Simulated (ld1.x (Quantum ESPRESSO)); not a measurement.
# Logarithmic derivatives: helium (He), ultrasoft

helium, ultrasoft, made with ld1.x (Quantum ESPRESSO) 7.5 (PBEsol, scalar-relativistic). Core none, reference 1s1 (charge +1). Waves: 1s (bound): rcut 0.70, rcutus 0.85 bohr; 1s channel at -1.95 Ry: rcut 0.70, rcutus 0.85 bohr. Local part: all-electron potential smoothed inside 0.75 bohr (lloc = -2). Core correction: none. Augmentation charge: PSQ, radius 0.65 bohr.

The phase is arctan(r·u′/u) with u = r·R(r), unwrapped; energies in Ry, scanned from -5 to 5 Ry. A pole is an energy at which the radial function vanishes at the test radius. The pseudo phase is shifted by a multiple of π to meet the all-electron one at the reference energy, and phase errors are pseudo minus all-electron; the curves can meet again beyond the range given. Levels narrower than the energy grid can be missing from the lists of poles.

Task: For each channel, where are the poles, and over which energies does the pseudopotential scatter like the atom?

Result:

| channel | radius (bohr) | reference energy (Ry) | poles, all-electron | poles, pseudo | unbroken range about the reference energy with phases within 0.05 rad | phase error 1 Ry above the reference energy (rad) |
| --- | --- | --- | --- | --- | --- | --- |
| s | 0.95 | -2.84 | 0.90 | 0.90 | the whole range | -0.000 |

Phases in the s channel:

```
E (Ry)  all-electron  pseudo
 -5.00         0.595   0.595
 -4.48         0.387   0.387
 -3.96         0.095   0.095
 -3.44        -0.269  -0.269
 -2.92        -0.631  -0.631
 -2.40        -0.917  -0.917
 -1.88        -1.121  -1.121
 -1.36        -1.264  -1.264
 -0.84        -1.367  -1.367
 -0.32        -1.445  -1.445
  0.20        -1.506  -1.506
  0.72        -1.556  -1.556
  1.24        -1.597  -1.597
  1.76        -1.634  -1.634
  2.28        -1.666  -1.666
  2.80        -1.696  -1.696
  3.32        -1.723  -1.723
  3.84        -1.750  -1.750
  4.36        -1.776  -1.776
  4.88        -1.802  -1.802
```

Run time: the calculation behind this took 0.49 s of wall time on one thread (processor not recorded).
